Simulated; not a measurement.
Ta II, 72 electrons, occupied as [Xe] 4f14 5d3 6s1.

All-electron calculation, scalar-relativistic Kohn-Sham, SCAN, spin-polarised, spherical densities, finite nucleus; open shells are filled with parallel spins first (spin-orbit coupling, left out, can overturn this in heavy ions); meta-GGA in the generalised Kohn-Sham scheme; Fermi nuclear charge, rms radius 5.3507 fm. Program: a radial shooting solver on a logarithmic mesh with Libxc functionals.

Energy parts (eV):
part                       energy
total                  -424617.90
kinetic                 466413.97
electron-nucleus      -1048063.51
Hartree                 165638.95
exchange-correlation     -8607.31

Orbitals (lengths in bohr, moments of r in powers of bohr; r(90%) holds 90 % of the orbital's charge):
[
 {"orbital": "1s up", "occ.": "1", "eigenvalue (eV)": "-67442.23", "<r^4>": "6.212e-07", "<1/r>": "85.41", "r(90%)": "0.0340"},
 {"orbital": "1s down", "occ.": "1", "eigenvalue (eV)": "-67442.20", "<r^4>": "6.212e-07", "<1/r>": "85.41", "r(90%)": "0.0340"},
 {"orbital": "2s up", "occ.": "1", "eigenvalue (eV)": "-11619.06", "<r^4>": "0.00009381", "<1/r>": "19.98", "r(90%)": "0.122"},
 {"orbital": "2s down", "occ.": "1", "eigenvalue (eV)": "-11618.97", "<r^4>": "0.00009381", "<1/r>": "19.98", "r(90%)": "0.122"},
 {"orbital": "2p up", "occ.": "3", "eigenvalue (eV)": "-10180.01", "<r^4>": "0.00007333", "<1/r>": "18.15", "r(90%)": "0.115"},
 {"orbital": "2p down", "occ.": "3", "eigenvalue (eV)": "-10179.92", "<r^4>": "0.00007333", "<1/r>": "18.15", "r(90%)": "0.115"},
 {"orbital": "3s up", "occ.": "1", "eigenvalue (eV)": "-2678.518", "<r^4>": "0.003452", "<1/r>": "7.402", "r(90%)": "0.300"},
 {"orbital": "3s down", "occ.": "1", "eigenvalue (eV)": "-2678.511", "<r^4>": "0.003451", "<1/r>": "7.402", "r(90%)": "0.300"},
 {"orbital": "3p up", "occ.": "3", "eigenvalue (eV)": "-2247.733", "<r^4>": "0.003710", "<1/r>": "6.841", "r(90%)": "0.306"},
 {"orbital": "3p down", "occ.": "3", "eigenvalue (eV)": "-2247.716", "<r^4>": "0.003710", "<1/r>": "6.841", "r(90%)": "0.306"},
 {"orbital": "3d up", "occ.": "5", "eigenvalue (eV)": "-1744.330", "<r^4>": "0.002886", "<1/r>": "6.460", "r(90%)": "0.288"},
 {"orbital": "3d down", "occ.": "5", "eigenvalue (eV)": "-1744.268", "<r^4>": "0.002886", "<1/r>": "6.460", "r(90%)": "0.288"},
 {"orbital": "4s up", "occ.": "1", "eigenvalue (eV)": "-557.0606", "<r^4>": "0.08171", "<1/r>": "3.131", "r(90%)": "0.658"},
 {"orbital": "4s down", "occ.": "1", "eigenvalue (eV)": "-556.9485", "<r^4>": "0.08168", "<1/r>": "3.131", "r(90%)": "0.658"},
 {"orbital": "4p up", "occ.": "3", "eigenvalue (eV)": "-415.0924", "<r^4>": "0.1089", "<1/r>": "2.851", "r(90%)": "0.708"},
 {"orbital": "4p down", "occ.": "3", "eigenvalue (eV)": "-414.9805", "<r^4>": "0.1088", "<1/r>": "2.851", "r(90%)": "0.708"},
 {"orbital": "4d up", "occ.": "5", "eigenvalue (eV)": "-232.7895", "<r^4>": "0.1632", "<1/r>": "2.531", "r(90%)": "0.785"},
 {"orbital": "4d down", "occ.": "5", "eigenvalue (eV)": "-232.6223", "<r^4>": "0.1627", "<1/r>": "2.532", "r(90%)": "0.784"},
 {"orbital": "4f up", "occ.": "7", "eigenvalue (eV)": "-32.2905", "<r^4>": "0.7072", "<1/r>": "1.998", "r(90%)": "1.08"},
 {"orbital": "4f down", "occ.": "7", "eigenvalue (eV)": "-31.8620", "<r^4>": "0.6498", "<1/r>": "2.008", "r(90%)": "1.06"},
 {"orbital": "5s up", "occ.": "1", "eigenvalue (eV)": "-81.4169", "<r^4>": "2.783", "<1/r>": "1.210", "r(90%)": "1.59"},
 {"orbital": "5s down", "occ.": "1", "eigenvalue (eV)": "-80.7357", "<r^4>": "2.713", "<1/r>": "1.212", "r(90%)": "1.58"},
 {"orbital": "5p up", "occ.": "3", "eigenvalue (eV)": "-47.5289", "<r^4>": "5.880", "<1/r>": "1.006", "r(90%)": "1.92"},
 {"orbital": "5p down", "occ.": "3", "eigenvalue (eV)": "-46.3448", "<r^4>": "5.357", "<1/r>": "1.021", "r(90%)": "1.87"},
 {"orbital": "5d up", "occ.": "3", "eigenvalue (eV)": "-11.4550", "<r^4>": "51.42", "<1/r>": "0.6179", "r(90%)": "3.31"},
 {"orbital": "6s up", "occ.": "1", "eigenvalue (eV)": "-13.0019", "<r^4>": "142.9", "<1/r>": "0.4295", "r(90%)": "4.27"}
]

The highest occupied level is 5d up at -11.455 eV. Spin moment in Bohr magnetons: 4. Summed over all electrons, <r^2> = 52.98 bohr^2, which gives a Langevin (diamagnetic) susceptibility term of -42 x 10^-6 cm^3/mol. For comparison, the ionisation energy in NIST's Atomic Spectra Database is 16.2 eV (semi-empirical). In exact Kohn-Sham theory the highest level is minus the ionisation energy, but local and semilocal functionals leave it too shallow, through self-interaction and a potential that decays too fast; potentials with the right tail come closer.

Empty levels of this run are not shown, since the potential may be unsettled where no density lies.

The calculation behind this took 0.26 s of wall time on one thread (processor not recorded).
